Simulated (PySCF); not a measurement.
[Lu(NCS)2]+ at several levels of theory

Computed with PySCF 2.14.0 (density fitting, no spin-orbit coupling) at the geometry relaxed with PBE0:

```xyz
7
[Lu(NCS)2]+ (singlet in the valence; each metal's 4f electrons, 14 of them, lie in its core potential, out of spins and levels)
Lu    0.0000    0.0000   -1.0724
N     1.7047    0.0000    0.0248
C     2.6388    0.0000    0.8116
S     3.8364    0.0000    1.8000
N    -1.7047    0.0000    0.0248
C    -2.6388    0.0000    0.8116
S    -3.8364    0.0000    1.8000
```

```csv
level,basis,state,HOMO (eV),gap (eV),charge on Lu1 (e),population of f-type functions on Lu1 (polarisation alone where 4f lies in the core),dipole about the centre of mass (D),largest force component (eV/Å)
PBE0,"Lu lcecp-1-SVP with ECP60, N def2-SVP, C def2-SVP, S def2-SVP",singlet,-11.14,3.55,1.38,0.05,6.12,0.01
wB97X,the same,singlet,-13.20,7.63,1.43,0.05,6.86,0.17
PBE0,"Lu lcecp-1-TZVP with ECP60, N def2-TZVP, C def2-TZVP, S def2-TZVP",singlet,-11.10,3.53,1.75,0.04,6.11,0.43
```

In the lcecp rows the 4f levels are missing from HOMO and gap, and the state counts the valence alone.

Charges are Mulliken's, which hang on the basis. The relaxation used the grid (50, 194), these runs (75, 302) or, all-electron (x2c bases, spin-free X2C Hamiltonian), (99, 590).

Q: What does TPSS with Lu lcecp-1-SVP with ECP60, N def2-SVP, C def2-SVP, S def2-SVP give here?

A: state singlet, HOMO (eV) -10.15, gap (eV) 2.12, charge on Lu1 (e) 1.31, population of f-type functions on Lu1 (polarisation alone where 4f lies in the core) 0.04, dipole about the centre of mass (D) 5.77, largest force component (eV/Å) 0.49. Time: 13 s on 2 threads of INTEL(R) XEON(R) PLATINUM 8581C CPU @ 2.10GHz (Emerald Rapids), with other jobs on the host, from an already converged density.

In the first row's basis the gap widens with exact exchange: 2.1 eV for TPSS (none); 3.6 eV for PBE0 (a fixed share); 7.6 eV for wB97X (rising or full at long range).

An lcecp potential fixes the number of 4f electrons, so in runs with it no electron can move into or out of that shell.
